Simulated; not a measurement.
Tb3+, 62 electrons, occupied as [Xe] 4f8 (the NIST ground configuration). Calculated with a radial shooting solver on a logarithmic mesh with Libxc functionals: Dirac Kohn-Sham, XLYP, spin-unpolarised, spherical densities, point nucleus; open shells are shared between the two j in proportion to 2j + 1.

Radial electron density D(r) = 4 pi r^2 rho(r):

r (bohr),D(r) (e/bohr)
0.003113,25.07
0.004119,36.01
0.005407,49.18
0.007154,64.24
0.009465,78.28
0.01252,87.47
0.01644,88.73
0.02175,83.19
0.02878,78.62
0.03808,85.75
0.04998,103.8
0.06613,115.2
0.0875,103.3
0.1158,87.36
0.152,95.16
0.2011,100.3
0.266,68.44
0.352,43.83
0.4657,51.04
0.6113,45.47
0.8088,24.95
1.07,14.16
1.416,9.321
1.859,4.320
2.459,1.060
3.254,0.1259
4.305,0.005759

D(r) has 4 maxima, at r = 0.0149, 0.0661, 0.184, 0.505 bohr, and minima at 0.0288, 0.121, 0.363 bohr, inside which lie 2.01, 11.20, 29.46 electrons.

Time and hardware: the run behind this took 0.25 s (wall time) on one thread (processor not recorded).
